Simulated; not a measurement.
Reactions of C3H6OSn, SMILES `C#[C][SnH2][O]C`.

Program: an electronic-structure code. Geometries: PBE0-D4/def2-TZVP. ΔE: electronic, gas phase. CCSD(T)/CBS is the MP2 limit (def2-TZVPP, def2-QZVPP) plus CCSD(T) − MP2 in def2-TZVPP, frozen cores. This one scheme is used for every species, atoms too. For atomizations the MP2-based limit and the directly extrapolated one differ by several kJ/mol either way, and by 10 to 25 for some Ge, Se and Sn compounds, so smaller differences from it don't rank the levels. No spin–orbit coupling; open shells (•) take unrestricted orbitals. Spin–orbit coupling would lower the free atoms: a little for C, O; strongly for Sn. def2 core potentials past Kr. Bonds to Sn are less sure, by a few kJ/mol each and by 10 to 20 or more in all where they break to atoms, as the def2 sets lack core-valence functions. Each species was taken in one conformer, which may not be the lowest.

Order these by ΔE at CCSD(T)/CBS, lowest first. (Estimate.)
A. `C#[C][SnH2][O]C` + NH₃ → `C[O][SnH2][NH2]` + `C#C`
B. `C#[C][SnH2][O]C` + CH₃SH → `C[O][SnH2][S]C` + `C#C`
C. `C#[C][SnH2][O]C` + `NCS` → `C[O][SnH3]` + `C#CSCN`
D. `C#[C][SnH2][O]C` + `CCS` → `C#CSCC` + `C[O][SnH3]`
E. `C#[C][SnH2][O]C` → `C#[C][SnH3]` + `C=O`
F. `C#[C][SnH2][O]C` → 3 C• + 6 H• + O• + Sn•
G. `C#[C][SnH2][O]C` → `C[O]`• + `C#[C][SnH2]`•
H. `C#[C][SnH2][O]C` + H₂ → `C[O][SnH3]` + `C#C`

B (-42.4 kJ/mol), H (+6.8 kJ/mol), A (+19.4 kJ/mol), C (+36.3 kJ/mol), D (+52.0 kJ/mol), E (+129.6 kJ/mol), G (+362.9 kJ/mol), F (+4028.2 kJ/mol).

Largest T1 diagnostic: 0.019, for `C#[C][SnH2]`•.

Wall-clock times of runs on species here (2 to 13 atoms): PBE0-D4/def2-TZVPP single point (16 runs), 0.05 to 5.5 s each on 2 to 4 threads, plus one NVIDIA H100 GPU for one of the runs; PBE0-D4/def2-TZVP vibrational analysis (15 runs), 0.15 s to 2.5 min each on 2 to 4 threads. They ran on various AMD EPYC, Arm Neoverse and Intel Xeon processors (where recorded). Some hosts and some GPUs were shared, so the times are rough. The program was a development build.
